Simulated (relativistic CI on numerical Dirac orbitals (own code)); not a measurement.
# Line list: Electric-dipole lines, Pa XL

Method of calculation: Dirac-Coulomb-Breit CI, orbitals from a KLI potential per configuration, model QED (radiative potential, 1s self-energy scaled to tabulated hydrogen-like ionisation energies), unscaled Slater integrals (own radial code, finite nucleus).

CI space (outside the closed core [Ar] 3d10): 4s2 4p6 4d10 4f6, 4s2 4p6 4d9 4f7, 4s2 4p6 4d10 4f5 5s, 4s2 4p5 4d10 4f7, 4s2 4p6 4d10 4f5 5p, 4s2 4p6 4d10 4f4 5s2, 4s2 4p6 4d10 4f4 5s 5p, 4p6 4d10 4f8, 4s2 4p6 4d10 4f5 6p. Levels of other configurations are missing.

```
λ vac (Å)                       Lower                            Upper   A (s⁻¹)        gf  Branching (%)
   36.652   4s2 4p6 4d10 4f6 5D_0 [1]      4s2 4p6 4d9 4f7 5D°_1 [394]  1.93e+10  1.17e-02           56.1
   37.581   4s2 4p6 4d10 4f6 5D_1 [2]      4s2 4p6 4d9 4f7 5D°_1 [394]  9.15e+09  5.81e-03           26.6
   37.684   4s2 4p6 4d10 4f6 5D_1 [2]      4s2 4p6 4d9 4f7 7D°_2 [385]  9.98e+09  1.06e-02           30.5
   37.745   4s2 4p6 4d10 4f6 5D_1 [2]      4s2 4p6 4d9 4f7 3F°_2 [377]  4.08e+10  4.36e-02           73.4
   38.126   4s2 4p6 4d10 4f6 7F_2 [3]      4s2 4p6 4d9 4f7 5F°_3 [396]  8.91e+09  1.36e-02           39.5
   38.235   4s2 4p6 4d10 4f6 7F_2 [3]      4s2 4p6 4d9 4f7 5H°_3 [390]  9.24e+09  1.42e-02           35.5
   38.281   4s2 4p6 4d10 4f6 7F_2 [3]      4s2 4p6 4d9 4f7 7D°_2 [385]  1.11e+10  1.22e-02           34.0
   38.344   4s2 4p6 4d10 4f6 7F_2 [3]      4s2 4p6 4d9 4f7 3F°_2 [377]  6.88e+09  7.58e-03           12.4
   38.415   4s2 4p6 4d10 4f6 3H_6 [4]      4s2 4p6 4d9 4f7 3G°_5 [399]  3.33e+09  8.12e-03           16.7
   38.448   4s2 4p6 4d10 4f6 5D_1 [2]      4s2 4p6 4d9 4f7 7D°_2 [337]  5.76e+09  6.38e-03           45.5
   38.470   4s2 4p6 4d10 4f6 7F_3 [5]      4s2 4p6 4d9 4f7 5F°_3 [396]  4.92e+09  7.64e-03           21.8
   38.554   4s2 4p6 4d10 4f6 7F_2 [3]      4s2 4p6 4d9 4f7 5F°_3 [364]  8.51e+09  1.33e-02           42.2
   38.576   4s2 4p6 4d10 4f6 3H_6 [4]      4s2 4p6 4d9 4f7 3I°_7 [384]  9.05e+09  3.03e-02           48.2
   38.580   4s2 4p6 4d10 4f6 7F_3 [5]      4s2 4p6 4d9 4f7 5H°_3 [390]  4.42e+09  6.91e-03           17.0
   38.587   4s2 4p6 4d10 4f6 7F_2 [3]  4s2 4p6 4d10 4f5 5s 7F°_3 [360]  7.38e+09  1.15e-02           40.3
   38.658   4s2 4p6 4d10 4f6 7F_3 [5]      4s2 4p6 4d9 4f7 5G°_4 [380]  2.51e+10  5.06e-02           54.7
   38.703   4s2 4p6 4d10 4f6 7F_3 [5]      4s2 4p6 4d9 4f7 7P°_4 [374]  2.89e+09  5.84e-03           16.8
   38.738   4s2 4p6 4d10 4f6 7F_2 [3]      4s2 4p6 4d9 4f7 5P°_3 [354]  1.12e+10  1.76e-02           58.4
   38.789   4s2 4p6 4d10 4f6 7F_5 [7]      4s2 4p6 4d9 4f7 3G°_5 [399]  6.19e+09  1.54e-02           30.9
   38.855   4s2 4p6 4d10 4f6 3H_6 [4]      4s2 4p6 4d9 4f7 7G°_7 [363]  8.92e+09  3.03e-02           46.7
   38.873   4s2 4p6 4d10 4f6 3H_6 [4]      4s2 4p6 4d9 4f7 7G°_7 [361]  1.66e+09  5.65e-03           30.8
   38.874   4s2 4p6 4d10 4f6 7F_3 [5]      4s2 4p6 4d9 4f7 5I°_4 [367]  5.60e+09  1.14e-02           30.2
   38.893   4s2 4p6 4d10 4f6 7F_4 [6]      4s2 4p6 4d9 4f7 5G°_4 [380]  6.21e+09  1.27e-02           13.5
   38.905   4s2 4p6 4d10 4f6 7F_3 [5]      4s2 4p6 4d9 4f7 5F°_3 [364]  4.56e+09  7.25e-03           22.6
   38.938   4s2 4p6 4d10 4f6 7F_4 [6]      4s2 4p6 4d9 4f7 7P°_4 [374]  3.14e+09  6.43e-03           18.3
   38.938   4s2 4p6 4d10 4f6 7F_3 [5]  4s2 4p6 4d10 4f5 5s 7F°_3 [360]  4.28e+09  6.81e-03           23.3
   38.968   4s2 4p6 4d10 4f6 7F_2 [3]      4s2 4p6 4d9 4f7 5G°_3 [342]  4.64e+09  7.39e-03           32.8
   38.984   4s2 4p6 4d10 4f6 7F_5 [7]      4s2 4p6 4d9 4f7 5G°_4 [380]  3.36e+09  6.89e-03            7.3
   38.999   4s2 4p6 4d10 4f6 7F_4 [6]      4s2 4p6 4d9 4f7 5F°_5 [370]  7.87e+09  1.97e-02           35.4
   39.025   4s2 4p6 4d10 4f6 7F_5 [7]      4s2 4p6 4d9 4f7 5H°_6 [375]  3.01e+10  8.94e-02           71.2
   39.050   4s2 4p6 4d10 4f6 5D_1 [2]      4s2 4p6 4d9 4f7 5G°_2 [314]  1.08e+10  1.23e-02           54.9
   39.091   4s2 4p6 4d10 4f6 7F_5 [7]      4s2 4p6 4d9 4f7 5F°_5 [370]  4.60e+09  1.16e-02           20.7
   39.151   4s2 4p6 4d10 4f6 7F_4 [6]      4s2 4p6 4d9 4f7 5G°_5 [362]  9.71e+09  2.46e-02           42.8
   39.187   4s2 4p6 4d10 4f6 3H_6 [4]      4s2 4p6 4d9 4f7 3I°_7 [347]  5.66e+09  1.95e-02           53.3
   39.336  4s2 4p6 4d10 4f6 7F_6 [10]      4s2 4p6 4d9 4f7 5I°_7 [397]  2.42e+09  8.44e-03           24.6
   39.346   4s2 4p6 4d10 4f6 7F_4 [6]      4s2 4p6 4d9 4f7 5G°_5 [353]  8.45e+09  2.16e-02           47.2
   39.406   4s2 4p6 4d10 4f6 7F_5 [7]      4s2 4p6 4d9 4f7 5H°_6 [355]  5.88e+09  1.78e-02           62.8
   39.410   4s2 4p6 4d10 4f6 3H_6 [4]      4s2 4p6 4d9 4f7 5G°_6 [335]  1.98e+09  5.99e-03           24.5
   39.470   4s2 4p6 4d10 4f6 7F_3 [5]      4s2 4p6 4d9 4f7 5G°_4 [333]  7.75e+09  1.63e-02           57.9
   39.501  4s2 4p6 4d10 4f6 7F_6 [10]      4s2 4p6 4d9 4f7 3I°_7 [384]  2.96e+09  1.04e-02           15.8
   39.794  4s2 4p6 4d10 4f6 7F_6 [10]      4s2 4p6 4d9 4f7 7G°_7 [363]  4.13e+09  1.47e-02           21.6
   40.060   4s2 4p6 4d10 4f6 7F_5 [7]      4s2 4p6 4d9 4f7 7G°_6 [326]  2.24e+09  7.00e-03           35.4
   40.119   4s2 4p6 4d10 4f6 3H_6 [4]      4s2 4p6 4d9 4f7 5G°_5 [309]  2.64e+09  7.02e-03           35.1
   40.185  4s2 4p6 4d10 4f6 7F_4 [13]      4s2 4p6 4d9 4f7 5G°_5 [362]  4.02e+09  1.07e-02           17.7
   40.252   4s2 4p6 4d10 4f6 7F_4 [6]      4s2 4p6 4d9 4f7 7F°_5 [317]  3.35e+09  8.94e-03           38.4
```

Terms are leading LS components. Brackets give the number of a level in order of energy, since labels repeat. The list gives strong lines, with weight on those to low levels, without lines whose two gauges differ by over a factor of 2.5, among the lowest 400 of 9685 levels, so that lines to higher ones, which can be the strongest, are missing. Levels whose partners in the same complex of configurations lie outside the list can be far off, and so can their lines. Rates are taken at the computed energies, electric ones in the length gauge.

At this charge energies of transitions that change n are usually good to better than 1 %, and those within a shell (Δn = 0) to a few per cent. Terms inside the open d or f shell come out 10 to 20 % too wide with unscaled integrals.

LS names give the leading component of a level, which can be under half, so a name can repeat, a term be missing and a line seem to break the LS rules.

Timing: the run behind this needed 18 s (wall time) on one thread (processor not recorded).
